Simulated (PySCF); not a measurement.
C2H8SSi.
Structure used (PBE0-D3(BJ)/def2-SVP), in Å, numbered top down from 1:
```
atom  x, y, z in Å
C1    -2.2081    0.2815   -0.0742
Si2   -0.4704   -0.4048   -0.1833
S3     0.8364    0.9650    0.8243
C4     2.4245    0.1091    0.5720
H5    -2.9180   -0.3971   -0.5719
H6    -2.2699    1.2657   -0.5622
H7    -2.5170    0.3952    0.9758
H8    -0.0393   -0.5635   -1.6095
H9    -0.3810   -1.7574    0.4551
H10    2.4266   -0.8819    1.0481
H11    3.1990    0.7279    1.0445
H12    2.6599    0.0071   -0.4972
```

Method: TDDFT wB97X-D/def2-SVPD, vertical, gas phase, core orbitals frozen in the response in PySCF.

Transition dipole moments from the ground state, in atomic units and in the frame of the coordinates above (overall signs are arbitrary), for the states with f of 0.002 or more among the lowest 8:

```
state  E (eV)      μx      μy      μz
   S1   5.622   0.020   0.071  -0.121
   S2   6.407  -0.052  -0.200   0.341
   S3   6.945   0.019   0.062  -0.102
   S5   7.490  -0.168   0.061   0.018
   S6   7.537   0.024   0.128  -0.219
   S7   7.681   0.129   0.611   0.377
   S8   8.138   0.408  -0.077   0.018
```

What oscillator strength does each state have?

f = (2/3) ΔE |μ|² with ΔE in hartree (27.2114 eV).

| state | \|μ\|² (au) | \|μ\| (D) | f |
| --- | --- | --- | --- |
| S1 | 0.020 | 0.36 | 0.003 |
| S2 | 0.159 | 1.01 | 0.025 |
| S3 | 0.015 | 0.31 | 0.002 |
| S5 | 0.032 | 0.46 | 0.006 |
| S6 | 0.065 | 0.65 | 0.012 |
| S7 | 0.532 | 1.85 | 0.100 |
| S8 | 0.172 | 1.06 | 0.034 |

Label these states by symmetry in Cs.

The ground state is totally symmetric, so the direction of μ fixes the label. Polarised normal to the mirror plane, so A″: S1, S2, S3 and S6. Polarised in the mirror plane, so A′: S5, S7 and S8.

Which bond between heavy atoms lies closest to the direction of the S7 transition dipole?

Si2–S3, at 28° from it; next S3–C4 at 72°.

What angle do the transition dipoles of S7 and S8 make?

|cos θ| = |μa·μb| / (|μa| |μb|) = 0.04, so θ ≈ 88° (taken between 0 and 90°, since the signs are arbitrary).

The vertical ionisation energy (ΔSCF) is 8.98 eV, 0.84 eV above S8.

One conformer stands for the species.

Without π bonds the low states may be Rydberg-like; a valence basis with one diffuse set may place them up to an eV too high.

Timing: the TDDFT wB97X-D/def2-SVPD run behind this (12 atoms in its input) took 40 s on one thread (processor not recorded).
